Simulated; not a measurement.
`O[SiH](F)O[SiH2]Cl` + `CC(C)BO` → `OB[SiH](O)F` + `CC(C)O[SiH2]Cl`  (redistribution)

Calculated with an electronic-structure code (gas phase, PBE0-D4/def2-TZVP geometries, no zero-point term in ΔE). CCSD(T)/CBS adds triple-zeta CCSD(T) − MP2 to the extrapolated MP2 energy (def2 sets, frozen cores). Functionals use def2-TZVPP. B3LYP here is the variant with VWN-RPA as its local correlation; programs differ in this. Each species was taken in one conformer, which may not be the lowest.

Is it downhill or uphill in electronic energy at CCSD(T)/CBS, and by how much? (Best estimate.)

Computed: Uphill: ΔE = +55.5 kcal/mol.

What do these levels give: r2SCAN-D4, PBE0-D4, B3LYP-D4, B2PLYP, PBE, r2SCAN, PBE0, HF/def2-TZVPP, SCS-MP2/def2-TZVPP, HF/def2-QZVPP, MP2/def2-QZVPP, SCS-MP2/def2-QZVPP? (Estimate.)

Computed: r2SCAN-D4 54.8, PBE0-D4 52.7, B3LYP-D4 53.6, B2PLYP 54.8, PBE 49.6, r2SCAN 54.8, PBE0 52.4, HF/def2-TZVPP 57.3, SCS-MP2/def2-TZVPP 56.3, HF/def2-QZVPP 57.9, MP2/def2-QZVPP 58.2, SCS-MP2/def2-QZVPP 56.8 kcal/mol.

Largest T1 diagnostic among the species: 0.013.

From PBE to PBE0 (25 % exact exchange), in def2-TZVPP and without D4, ΔE moves by +2.8 kcal/mol.

Wall-clock times of runs on species here: PBE0-D4/def2-TZVP vibrational analysis (3 runs), 67 s to 3.2 min each. They ran on 2 to 4 threads of AMD EPYC 9R05 or Arm Neoverse V1. Shared hosts; development build.
